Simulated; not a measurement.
Species: Cu3+. Configuration: [Ar] 3d8.

Method: non-relativistic Kohn-Sham, r2SCAN, spin-polarised, spherical densities, point nucleus; open shells are filled with parallel spins first; meta-GGA in the generalised Kohn-Sham scheme; computed with a radial shooting solver on a logarithmic mesh with Libxc functionals.

Energy parts (hartree):
part                       energy
total                 -1638.03582
kinetic                1636.93362
electron-nucleus      -3877.49083
Hartree                 668.41679
exchange-correlation    -65.89539

Orbitals (lengths in bohr, moments of r in powers of bohr):
orbital,occ.,eigenvalue (hartree),<r^2>
1s up,1,-324.1355,0.003754
1s down,1,-324.1357,0.003754
2s up,1,-40.36588,0.06701
2s down,1,-40.30174,0.06687
2p up,3,-35.53026,0.05296
2p down,3,-35.48273,0.05282
3s up,1,-5.96951,0.5865
3s down,1,-5.85330,0.5903
3p up,3,-4.43738,0.6415
3p down,3,-4.32118,0.6479
3d up,5,-1.86792,0.8958
3d down,3,-1.75508,0.9381
4s up,0,-1.22112,4.889
4s down,0,-1.19133,5.055
4p up,0,-0.91561,6.593
4p down,0,-0.89552,6.833

The highest occupied level is 3d down at -47.758 eV. Virial ratio -V/T = 2.00067. The electron density at the nucleus is 1.663e+04 e/bohr^3. Spin moment in Bohr magnetons: 2.

The calculation behind this needed 0.2 s of wall time on one thread (processor not recorded).
